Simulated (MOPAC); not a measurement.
A run for MOPAC: PM3 on AsF+, 2S+1 = 2, a spin state set in the input, which need not be the lowest, a point of a bond scan (R = 1.666 Å). Charge +1.

```
PM3 1SCF PRECISE CHARGE=1 UHF MS=0.5 THREADS=1
AsF

F      0.00000000 1     0.00000000 1     0.00000000 1
As     0.00000000 1     0.00000000 1     1.66582900 1
```

Program output:

```
*******************************************************************************
 **                                                                           **
 **                              MOPAC v23.2.5                                **
 **                                                                           **
 *******************************************************************************
 ** MOPAC's Digital Object Identifier: https://doi.org/10.5281/zenodo.6511958 **
 **                                                                           **
 ** Please cite the open-source release paper for use of this MOPAC version:  **
 ** J. E. Moussa and J. J. P. Stewart (2026)                                  **
 ** MOPAC: An open-source semiempirical molecular orbital program             **
 ** J. Open Source Softw., 11(119), 8025, https://doi.org/10.21105/joss.08025 **
 *******************************************************************************

                              PM3 CALCULATION RESULTS

 *******************************************************************************
 *  PM3        - The PM3 Hamiltonian to be used
 *  UHF        - UNRESTRICTED HARTREE-FOCK CALCULATION
 *
 *
 *
 *                 CHARGE ON SYSTEM = +1
 *
 *
 *
 *  MS=        - IN MECI, MAGNETIC COMPONENT OF SPIN =  0.5
 *  PRECISE    - TIGHTER CRITERIA TO BE USED
 *  1SCF       - DO 1 SCF AND THEN STOP
 *  THREADS=1  - MULTI-THREADING NOT USED
 *  T=         - A TIME OF 172800.0 SECONDS REQUESTED
 *  DUMP=N     - RESTART FILE WRITTEN EVERY 7200.0 SECONDS REQUESTED
 *******************************************************************************
PM3 1SCF PRECISE CHARGE=1 UHF MS=0.5 THREADS=1
 AsF

   ATOM   CHEMICAL          X               Y               Z
  NUMBER   SYMBOL      (ANGSTROMS)     (ANGSTROMS)     (ANGSTROMS)

     1       F          0.00000000  *   0.00000000  *   0.00000000  *
     2      As          0.00000000  *   0.00000000  *   1.66582900  *



          CARTESIAN COORDINATES

    NO.       ATOM           X           Y           Z

     1         F          0.0000      0.0000      0.0000
     2        As          0.0000      0.0000      1.6658

  F: (PM3): J. J. P. STEWART, J. COMP. CHEM. 10, 209 (1989).
 As: (PM3): J. J. P. STEWART, J. COMP. CHEM. 12, 320-341 (1991).

           Empirical Formula: F As  =     2 atoms



      MOLECULAR POINT GROUP   :   C*v


          UHF CALCULATION, NO. OF ALPHA ELECTRONS =    6
                           NO. OF BETA  ELECTRONS =    5

 -------------------------------------------------------------------------------
 PM3 1SCF PRECISE CHARGE=1 UHF MS=0.5 THREADS=1
 AsF



     1SCF WAS SPECIFIED, SO BFGS WAS NOT USED
     SCF FIELD WAS ACHIEVED


                              PM3 CALCULATION
                                                       MOPAC v23.2.5 Linux




          FINAL HEAT OF FORMATION =        208.64869 KCAL/MOL =     872.98610 KJ/MOL


          COSMO AREA              =         71.44 SQUARE ANGSTROMS
          COSMO VOLUME            =         54.88 CUBIC ANGSTROMS

          IONIZATION POTENTIAL    =         17.773296 EV
          ALPHA SOMO LUMO (EV)    =        -17.773 -9.926
          BETA  SOMO LUMO (EV)    =        -18.321 -9.857
          NO. OF ALPHA ELECTRONS  =          6
          NO. OF BETA  ELECTRONS  =          5
          MOLECULAR WEIGHT        =         93.9200         POINT GROUP:  C*v

          MOLECULAR DIMENSIONS (Angstroms)

            Atom       Atom       Distance
           As     2    F     1     1.66583
           As     2    F     1     0.00000
            F     1   As     2     0.00000


          SCF CALCULATIONS        =          1





   ATOM   CHEMICAL          X               Y               Z
  NUMBER   SYMBOL      (ANGSTROMS)     (ANGSTROMS)     (ANGSTROMS)

     1       F          0.00000000  *   0.00000000  *   0.00000000  *
     2      As          0.00000000  *   0.00000000  *   1.66582900  *

                             CARTESIAN COORDINATES

   1    F        0.000000000     0.000000000     0.000000000
   2   As        0.000000000     0.000000000     1.665829000


           Empirical Formula: F As  =     2 atoms



      MOLECULAR POINT GROUP   :   C*v


          ALPHA EIGENVALUES
 -30.27491 -24.99490 -24.32116 -23.50355 -19.53335 -17.77330  -9.92593  -6.98986


           BETA EIGENVALUES
 -29.97094 -24.73144 -23.48690 -23.43597 -18.32101  -9.85653  -9.78535  -6.78392


              NET ATOMIC CHARGES AND DIPOLE CONTRIBUTIONS

  ATOM NO.   TYPE          CHARGE      No. of ELECS.   s-Pop       p-Pop
    1          F          -0.109622        7.1096     1.65661     5.45302
    2         As           1.109622        3.8904     1.94320     1.94718
 DIPOLE           X         Y         Z       TOTAL
 POINT-CHG.     0.000     0.000     2.496     2.496
 HYBRID        -0.000     0.000    -0.817     0.817
 SUM           -0.000     0.000     1.679     1.679


          ATOMIC ORBITAL ELECTRON POPULATIONS

     Atom    s        px        py        pz
    1  F   1.65661   1.91607   1.83058   1.70636
    2 As   1.94320   1.08393   0.16942   0.69383


                    (SZ)    =    0.500000
                    (S**2)  =    0.753558


          ATOMIC ORBITAL SPIN POPULATIONS

    Atom   Total    s     px     py     pz
         Atomic
    1  F  0.1003  0.003  0.084 -0.001  0.014
    2 As  0.8997  0.018  0.916  0.001 -0.034

 **********************
 *                    *
 * JOB ENDED NORMALLY *
 *                    *
 **********************




 == MOPAC DONE ==
```

The run finished.

Cost: roughly 0.020 core-seconds.
